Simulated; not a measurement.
Reactions of C2H7NSSi (`C=CN[SiH2]S`).

Program: an electronic-structure code. Geometries: PBE0-D4/def2-TZVP. ΔE: electronic, gas phase. CCSD(T)/CBS is the MP2 limit (def2-TZVPP, def2-QZVPP) plus CCSD(T) − MP2 in def2-TZVPP, frozen cores. This one scheme is used for every species. For Ge outer-core shells are correlated without core-valence functions, which leaves a few kJ/mol of doubt a bond. Scalar relativity is left out up to krypton. One conformer a species, not always the lowest.

(1) Order these by ΔE at CCSD(T)/CBS, lowest first. (Estimate.)
A. `C=CN[SiH2]S` + HCl → `C=CN[SiH2]Cl` + H₂S
B. `C=CN[SiH2]S` → `SC[SiH]1CN1`
C. `C=CN[SiH2]S` + `OC(F)F` → `C=CC(O)(F)F` + `N[SiH2]S`
D. `C=CN[SiH2]S` + `N[SiH](Cl)Cl` → `C=CN[SiH2]Cl` + `N[SiH](S)Cl`
E. `C=CN[SiH2]S` + `C=[N][GeH3]` → `C=N[SiH2]S` + `C=C[NH][GeH3]`
F. `C=CN[SiH2]S` + `F[CH2][AlH2]` → `C=CN[SiH2][AlH2]` + `FCS`
G. `C=CN[SiH2]S` → `C=C(N)S[SiH3]`

Largest T1 diagnostic: 0.016, for `C=CN[SiH2][AlH2]`.

Results:

(1) A (-10.1 kcal/mol), C (-4.2 kcal/mol), D (-1.5 kcal/mol), E (+3.6 kcal/mol), F (+9.0 kcal/mol), G (+23.1 kcal/mol), B (+37.4 kcal/mol).

Wall times of runs on species here: PBE0-D4/def2-TZVP vibrational analysis (14 runs), 1.5 s to 3.3 min each. They ran on 2 to 4 threads of various AMD EPYC, Arm Neoverse and Intel Xeon processors (where recorded). Some shared hosts; development build.
